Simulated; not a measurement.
Ir2+, configuration [Xe] 4f14 5d6 5f1 (not the ground configuration).

All-electron calculation, Dirac Kohn-Sham, HCTH/407, spin-unpolarised, spherical densities, point nucleus; open shells are shared between the two j in proportion to 2j + 1. Program: a radial shooting solver on a logarithmic mesh with Libxc functionals.

Energy parts (eV):
| part | energy |
|---|---|
| total | -486172.07 |
| kinetic | 554127.89 |
| electron-nucleus | -1218348.72 |
| Hartree | 187810.89 |
| exchange-correlation | -9762.13 |

Orbitals (lengths in bohr, moments of r in powers of bohr; <r^-3> diverges for s and p1/2; r(max) is where P^2 peaks):
orbital,occ.,eigenvalue (eV),<r^-3>,r(max)
1s1/2,2,-76029.49,-,0.01082
2s1/2,2,-13322.88,-,0.06250
2p1/2,2,-12766.15,-,0.04620
2p3/2,4,-11138.54,18750,0.05336
3s1/2,2,-3138.098,-,0.1759
3p1/2,2,-2888.455,-,0.1643
3p3/2,4,-2531.772,4316,0.1789
3d3/2,4,-2114.940,752.0,0.1396
3d5/2,6,-2037.718,630.1,0.1436
4s1/2,2,-690.9145,-,0.3975
4p1/2,2,-585.4659,-,0.3962
4p3/2,4,-500.9268,1025,0.4266
4d3/2,4,-327.9685,158.8,0.4206
4d5/2,6,-312.2378,130.1,0.4301
4f5/2,6,-91.6682,25.98,0.3916
4f7/2,8,-88.5126,24.72,0.3963
5s1/2,2,-124.3222,-,0.8900
5p1/2,2,-90.9760,-,0.9444
5p3/2,4,-77.0930,165.7,1.024
5d3/2,2.4,-32.3658,15.33,1.246
5d5/2,3.6,-30.8861,12.29,1.281
5f5/2,0.428571,-6.4000,0.08014,4.584
5f7/2,0.571429,-6.3921,0.07856,4.595
6s1/2,0,-25.9052,-,2.169
6p1/2,0,-18.8057,-,2.551
6p3/2,0,-17.1509,19.89,2.793
6d3/2,0,-9.4673,1.584,4.124
6d5/2,0,-9.3111,1.331,4.218
6f5/2,0,-3.6933,0.06745,9.558
6f7/2,0,-3.6862,0.06603,9.568

The highest occupied level is 5f7/2 at -6.392 eV. The configuration is held as typed, so some empty levels lie below it. Summed over all electrons, <r^2> = 69.30 bohr^2, which gives a Langevin (diamagnetic) susceptibility term of -54.9 x 10^-6 cm^3/mol. The density falls to 0.001 e/bohr^3 at r = 4.20 bohr.

The run behind this took 0.21 s of wall time on one thread of AMD EPYC 7R43. The host was shared, so the time is rough.
